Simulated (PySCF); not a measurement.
# Deuteron quadrupole couplings in `CC[P@H](=O)CC(C)C`

C₆H₁₅OP.
Geometry (GFN2-xTB, Å), atoms numbered from 1 in this order:
```
atom  x, y, z in Å
C1     3.0062   -0.2792   -0.9453
C2     2.5354   -0.6370    0.4541
P3     0.9289    0.1113    0.9254
O4     0.5193   -0.2051    2.2961
C5    -0.2855   -0.3737   -0.3583
C6    -1.7008   -0.0333    0.1021
C7    -1.8364    1.4715    0.3006
C8    -2.7300   -0.5525   -0.8985
H9     2.3695   -0.7358   -1.6991
H10    2.9869    0.7994   -1.0863
H11    4.0249   -0.6268   -1.1043
H12    3.2493   -0.2929    1.2090
H13    2.4303   -1.7189    0.5813
H14    1.1654    1.4697    0.6980
H15   -0.0522    0.1157   -1.3046
H16   -0.1825   -1.4565   -0.4892
H17   -1.8600   -0.5225    1.0695
H18   -1.1486    1.8028    1.0782
H19   -1.6117    2.0052   -0.6217
H20   -2.8475    1.7268    0.6086
H21   -2.6410   -1.6297   -1.0220
H22   -3.7375   -0.3304   -0.5550
H23   -2.5872   -0.0813   -1.8696
```

Level: PBE0/pcSseg-1 (PySCF, non-relativistic); Q(2H) = 0.00286 b; rigid geometry, the same for H and D, with no vibrational averaging.

Task: Rank these positions by the coupling χzz of a deuteron there, largest first.
A. H16 (methylene hydrogen)
B. H14 (P–H hydrogen)
C. H17 (methine hydrogen)
D. H20 (methyl hydrogen)
E. H18 (methyl hydrogen)

Result: D (213 kHz), E (206 kHz), A (202 kHz), C (193 kHz), B (124 kHz).

Task: What are Vzz, η and χzz (234.96 MHz × Q × Vzz) at all hydrogens?

Result: 
```csv
atom,bonded to,bond length (Å),Vzz (au),η,χzz (kHz)
H9,C1,1.087,0.3145,0.02,211
H10,C1,1.088,0.3125,0.03,210
H11,C1,1.088,0.3140,0.02,211
H12,C2,1.094,0.3000,0.02,202
H13,C2,1.094,0.3013,0.01,202
H14,P3,1.397,0.1851,0.01,124
H15,C5,1.091,0.3098,0.02,208
H16,C5,1.096,0.3001,0.02,202
H17,C6,1.096,0.2879,0.02,193
H18,C7,1.090,0.3070,0.05,206
H19,C7,1.089,0.3133,0.02,211
H20,C7,1.087,0.3163,0.02,213
H21,C8,1.088,0.3152,0.02,212
H22,C8,1.087,0.3161,0.02,212
H23,C8,1.089,0.3131,0.02,210
```

Task: Average by the element that carries the hydrogen.

Result: on C: 207 kHz over 14 positions, mean bond length 1.090 Å; on P: 124 kHz over 1 position, mean bond length 1.397 Å.

Task: How does χzz go with the bond length over the 14 C–H bonds?

Result: A straight-line fit has a slope of -16.3 kHz for each 0.01 Å, with a correlation coefficient of -0.94, over lengths from 1.087 to 1.096 Å. The longer bonds have the smaller couplings here.

Task: A static deuteron (I = 1) shows a doublet split by (3/2)χ, (3/4)χ(1 + η) and (3/4)χ(1 − η) with the field along z, y and x of the gradient. What are these for H22?

Result: With |χ| = 212.4 kHz and η = 0.019: 319, 162 and 156 kHz, to first order and without motion.

Isolated species at its GFN2-xTB geometry (one conformer only). GFN2-xTB bond lengths can be off by several hundredths of an ångström, more for odd bonds, and the gradients follow them. With a basis this small, the couplings can be 20 % off.

The PBE0/pcSseg-1 NMR shielding run behind this (23 atoms in its input) needed 2.6 min of wall time on one thread (processor not recorded).
